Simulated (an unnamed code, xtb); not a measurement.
## Relative energy of two structures of C4H10AlB

Structure a is a singlet given by its coordinates and structure b is a singlet given by its coordinates. Both are isolated molecules in the gas phase, relaxed with PBE-D3(BJ)/def2-SVP.

a (Å):

| atom | x (Å) | y (Å) | z (Å) |
| --- | --- | --- | --- |
| C | -0.6137 | 0.4146 | 1.1402 |
| C | 0.4118 | 0.3575 | 0.0061 |
| C | -0.1587 | 0.0280 | -1.3792 |
| C | -0.8809 | -1.3338 | -1.3401 |
| Al | -1.9096 | -1.2621 | 0.3357 |
| B | -2.0608 | 0.7282 | 1.1655 |
| H | -2.7274 | 0.9626 | 2.1517 |
| H | -2.7495 | 0.4823 | 0.1167 |
| H | -0.1280 | 0.4300 | 2.1350 |
| H | 0.9267 | 1.3455 | -0.0095 |
| H | 1.2121 | -0.3783 | 0.2507 |
| H | -0.8746 | 0.8258 | -1.6776 |
| H | 0.6579 | 0.0500 | -2.1335 |
| H | -1.4994 | -1.5221 | -2.2428 |
| H | -0.1404 | -2.1648 | -1.2980 |
| H | -2.9186 | -2.3082 | 0.9992 |

Close contacts (Å): C1–C2 1.53, C1–B6 1.48, C2–C3 1.53, C3–C4 1.54, C4–Al5 1.97, Al5–B6 2.16, C1–H9 1.11, C2–H10 1.11, C2–H11 1.11, C3–H12 1.11, C3–H13 1.11, C4–H14 1.11, C4–H15 1.11, Al5–H8 1.95, Al5–H16 1.60, B6–H7 1.21, B6–H8 1.28.

b (Å):

```yaml
atoms:
  - { symbol: C, position_ang: [-0.1289, -1.0927, -2.2214] }
  - { symbol: C, position_ang: [0.3891, -1.0611, -0.7832] }
  - { symbol: C, position_ang: [-0.2563, 0.0312, 0.0962] }
  - { symbol: C, position_ang: [-1.7788, -0.2060, 0.1721] }
  - { symbol: Al, position_ang: [-2.2932, -0.7953, -1.6408] }
  - { symbol: B, position_ang: [-1.0244, -2.0997, -2.8337] }
  - { symbol: H, position_ang: [-1.7509, -2.7509, -2.0144] }
  - { symbol: H, position_ang: [-1.3381, -2.1982, -4.0029] }
  - { symbol: H, position_ang: [0.3616, -0.3536, -2.8853] }
  - { symbol: H, position_ang: [0.2098, -2.0466, -0.2988] }
  - { symbol: H, position_ang: [1.4925, -0.9315, -0.8152] }
  - { symbol: H, position_ang: [-0.0501, 1.0275, -0.3554] }
  - { symbol: H, position_ang: [0.2207, 0.0431, 1.1011] }
  - { symbol: H, position_ang: [-2.0109, -1.0149, 0.9023] }
  - { symbol: H, position_ang: [-2.3425, 0.6858, 0.5175] }
  - { symbol: H, position_ang: [-3.6972, -0.6432, -2.3912] }
```

Close contacts (Å): C1–C2 1.53, C1–B6 1.48, C2–C3 1.54, C3–C4 1.54, C4–Al5 1.97, Al5–B6 2.18, C1–H9 1.11, C2–H10 1.11, C2–H11 1.11, C3–H12 1.11, C3–H13 1.11, C4–H14 1.11, C4–H15 1.11, Al5–H7 2.06, Al5–H16 1.60, B6–H7 1.27, B6–H8 1.21.

Q: Estimate which is lower in electronic energy at CCSD(T)/def2-SVP + ΔMP2/def2-TZVPP, and by roughly how much.

A: The CCSD(T)/def2-SVP + ΔMP2/def2-TZVPP calculation puts structure a lower, by 1.24 kcal/mol.

Level by level:

```tsv
level	geometry	E(b) − E(a) (kcal/mol)	departure from the last row (kcal/mol)	job, with rough time for the two
PBE-D3(BJ)/def2-SVP	PBE-D3(BJ)/def2-SVP	+1.44	+0.20	optimisation, 55 s
HF/def2-SVP	PBE-D3(BJ)/def2-SVP	+1.20	−0.04	part of the CCSD(T) run
MP2/def2-SVP	PBE-D3(BJ)/def2-SVP	+1.36	+0.12	part of the CCSD(T) run
CCSD(T)/def2-SVP	PBE-D3(BJ)/def2-SVP	+1.43	+0.19	single point
CCSD(T)/def2-SVP + ΔMP2/def2-TZVPP	PBE-D3(BJ)/def2-SVP	+1.24		single point, 53 s
```

The levels shown agree on the order. The largest departure from CCSD(T)/def2-SVP + ΔMP2/def2-TZVPP is that of PBE-D3(BJ)/def2-SVP, 0.20 kcal/mol. Levels run at GFN2-xTB geometries aren't shown. The last row adds to CCSD(T) the change of the MP2 difference between the two basis sets, here −0.19 kcal/mol.

With thermal terms from frequencies at re-optimised GFN2-xTB minima (ideal gas, soft modes damped towards free rotors, one conformer each, 298.15 K, 1 atm): on the last row, ΔE + ΔZPE = +1.11, ΔH = +1.16, ΔG = +0.96 kcal/mol.

The correlated steps freeze 10 core orbitals. Run with the unnamed code, xtb 6.7.1; the last row on 4 threads of Arm Neoverse V1 on a shared host.

Wall-clock times with 16 atoms in the input: unnamed code (10 runs), 0.16 to 36 s each. They ran on 4 threads of Arm Neoverse V1. The machines were shared with other jobs. The unnamed code was a development build.
